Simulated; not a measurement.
Reaction (formal exchange of groups at the Si–C bond): `[SiH3]CN[SiH2]Cl` + `CCF` → `FC[SiH3]` + `CCN[SiH2]Cl`

Gas-phase electronic energies from the program, PBE0-D4/def2-TZVP geometries. CBS: MP2 limit from def2 TZ/QZ plus the TZ coupled-cluster correction, frozen cores. Functionals use def2-TZVPP. B3LYP here is the variant with VWN-RPA as its local correlation; programs differ in this. Each species was taken in one conformer, which may not be the lowest.

```tsv
level	ΔE (kJ/mol)	difference from CCSD(T)/CBS
PBE-D4	14.7	-0.5
r2SCAN-D4	15.6	0.4
PBE0-D4	15.9	0.7
B3LYP-D4	15.0	-0.2
ωB97X-V	14.7	-0.5
ωB97M-V	15.0	-0.2
B2PLYP	15.8	0.6
PBE	14.7	-0.5
r2SCAN	15.6	0.4
PBE0	15.9	0.7
B3LYP	15.0	-0.2
HF/def2-TZVPP	16.8	1.6
MP2/def2-TZVPP	17.1	1.9
SCS-MP2/def2-TZVPP	16.1	0.9
CCSD/def2-TZVPP	15.9	0.7
CCSD(T)/def2-TZVPP	15.8	0.6
HF/def2-QZVPP	16.8	1.6
MP2/def2-QZVPP	16.8	1.6
SCS-MP2/def2-QZVPP	15.9	0.7
HF/CBS(def2)	16.8	1.6
MP2/CBS(def2)	16.5	1.3
CCSD/CBS(def2)	15.3	0.1
CCSD(T)/CBS	15.2	0
```

Largest T1 diagnostic among the species: 0.011.

CCSD(T)/CBS has its own doubt, a few kJ/mol and more with outer-core shells, so smaller differences from it don't rank the levels.

Wall times of runs on species here (8 to 13 atoms): PBE-D4/def2-TZVPP single point (4 runs), 1.6 to 3.8 s each; CCSD(T)/def2-TZVPP single point (4 runs), 9.5 s to 5.9 min each. They ran on 2 to 4 threads of various Arm Neoverse and Intel Xeon processors (where recorded). Some hosts were shared, and the program was a development build.
